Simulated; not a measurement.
Calculated with an electronic-structure code (gas phase, PBE0-D4/def2-TZVP geometries, no zero-point term in ΔE). CCSD(T)/CBS adds triple-zeta CCSD(T) − MP2 to the extrapolated MP2 energy (def2 sets, frozen cores). This one scheme is used for every species. Each species was taken in one conformer, which may not be the lowest.

`CB[SiH2]SC` + `[SiH3]N[SiH3]` → `CBN([SiH3])[SiH3]` + `CS[SiH3]`  (cleavage of the B–Si bond)

```
            species  CCSD(T)/CBS(def2) energy (Eh)
       `CB[SiH2]SC`                     -793.17470
    `[SiH3]N[SiH3]`                     -637.10515
`CBN([SiH3])[SiH3]`                     -701.80167
         `CS[SiH3]`                     -728.52947
```

(1) Work out ΔE.

Largest T1 diagnostic among the species: 0.012.

Answers

(1) ΔE = (-701.80167) + (-728.52947) − (-793.17470) − (-637.10515) = -0.05129 Eh = -32.2 kcal/mol.

At CCSD(T), def2-SVP lies −3.4 kcal/mol from the extrapolated value and def2-TZVPP −0.7 kcal/mol. Leaving LDA and LC-ωPBE aside and taking each functional with its dispersion term where it has one, the values, not all of them listed here, spread over 2.4 kcal/mol, from ωB97M-V to PBE-D4. LDA lies −3.2 kcal/mol from PBE without D4. From BLYP to BHLYP (50 % exact exchange), in def2-TZVPP and without D4, ΔE moves by −1.5 kcal/mol.

Wall-clock times of runs on species here: PBE0-D4/def2-TZVP vibrational analysis (4 runs), 39 s to 4.3 min each. They ran on 2 to 4 threads of AMD EPYC 7R13 or Arm Neoverse V2 (where recorded), plus one NVIDIA H100 GPU for one of the runs. Some shared hosts and GPUs; development build.
